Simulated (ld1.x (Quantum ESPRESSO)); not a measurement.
LDA (PZ) TM dataset for Pt (Z = 78), scalar-relativistic all-electron reference.

platinum, norm-conserving Troullier–Martins (Kleinman–Bylander form), made with ld1.x (Quantum ESPRESSO) 7.5 (LDA (PZ), scalar-relativistic). Core [Kr] 4d10, reference 4f14 5s2 5p6 5d9 6s1 6p0. Waves: 5s (bound): rc 1.20 bohr; 5p (bound): rc 1.10 bohr; 5d (bound): rc 2.05 bohr; 4f (bound): rc 0.80 bohr. Local part: all-electron potential smoothed inside 1.65 bohr (lloc = -2). Core correction: none.

Occupied shells without a wave of their own: 6s. They enter only through the test configuration that unscreens the potential.

All-electron outer shells of the reference configuration (LDA (PZ), scalar-relativistic, ld1.x):

| shell | level (eV) | outermost node (bohr) | outermost maximum (bohr) |
| --- | --- | --- | --- |
| 4p | -519.28 | 0.22 | 0.41 |
| 4d | -306.79 | 0.20 | 0.42 |
| 5s | -102.20 | 0.49 | 0.87 |
| 4f | -70.51 | – | 0.38 |
| 5p | -56.29 | 0.53 | 0.98 |
| 5d | -6.38 | 0.57 | 1.26 |
| 6s | -5.97 | 1.14 | 2.38 |
| 6p | -0.96 | 1.36 | 3.55 |

(1) Is a potential produced?

Results:

(1) No. ld1.x (Quantum ESPRESSO) 7.5 stopped with "run_pseudo: Errors in PS-KS equation": the pseudo-atom solver did not find the valence states with the expected number of nodes, which is the usual sign of a ghost state. Before that it printed "Warning: n=4, l=3 expected 0 nodes, found 1".

Cost: the run behind this lasted 0.57 s of wall time on one thread (processor not recorded).
